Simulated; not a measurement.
Consider the ligand exchange at the Si–O bond: `CO[SiH](O)Br` + `O[SiH3]` → `O[SiH](Br)O[SiH3]` + CH₃OH.

Computed with an electronic-structure code on PBE0-D4/def2-TZVP structures; ΔE is electronic, products minus reactants. CCSD(T)/CBS is the MP2 limit (def2-TZVPP, def2-QZVPP) plus CCSD(T) − MP2 in def2-TZVPP, frozen cores. This one scheme is used for every species. DFT in def2-TZVPP. B3LYP here is the variant with VWN-RPA as its local correlation; programs differ in this. For Br outer-core shells are correlated without core-valence functions, which leaves a few kJ/mol of doubt a bond. Scalar relativity is left out up to krypton. One conformer a species, not always the lowest.

```tsv
level	ΔE (kcal/mol)	difference from CCSD(T)/CBS
PBE-D4	-3.2	0.9
r2SCAN-D4	-3.5	0.6
PBE0-D4	-3.9	0.2
B3LYP-D4	-4.1	0.0
ωB97X-V	-3.7	0.4
ωB97M-V	-3.7	0.4
B2PLYP	-3.6	0.5
PBE	-2.9	1.2
r2SCAN	-3.4	0.7
PBE0	-3.5	0.6
B3LYP	-3.5	0.6
HF/def2-TZVPP	-5.0	-0.9
MP2/def2-TZVPP	-3.6	0.5
SCS-MP2/def2-TZVPP	-3.9	0.2
CCSD/def2-TZVPP	-4.2	-0.1
CCSD(T)/def2-TZVPP	-3.9	0.2
HF/def2-QZVPP	-5.2	-1.1
MP2/def2-QZVPP	-3.8	0.3
SCS-MP2/def2-QZVPP	-4.1	0.0
HF/CBS(def2)	-5.2	-1.1
MP2/CBS(def2)	-3.8	0.3
CCSD/CBS(def2)	-4.3	-0.2
CCSD(T)/CBS	-4.1	0
```

Largest T1 diagnostic among the species: 0.011.

In def2-TZVPP, CCSD(T) changes the Hartree–Fock value by +1.1 kcal/mol (the triples alone add +0.2 kcal/mol) and MP2 changes it by +1.4 kcal/mol.

CCSD(T)/CBS has its own doubt, a few kJ/mol and more with outer-core shells, so smaller differences from it don't rank the levels.

Wall-clock times of runs on species here (6 to 10 atoms): PBE-D4/def2-TZVPP single point (4 runs), 1.1 to 3.6 s each on 2 to 4 threads; CCSD(T)/def2-QZVPP single point, 87 s on 2 threads. They ran on AMD EPYC 7B13 or AMD EPYC 7R13 (where recorded). Some hosts were shared with other jobs. The program was a development build.
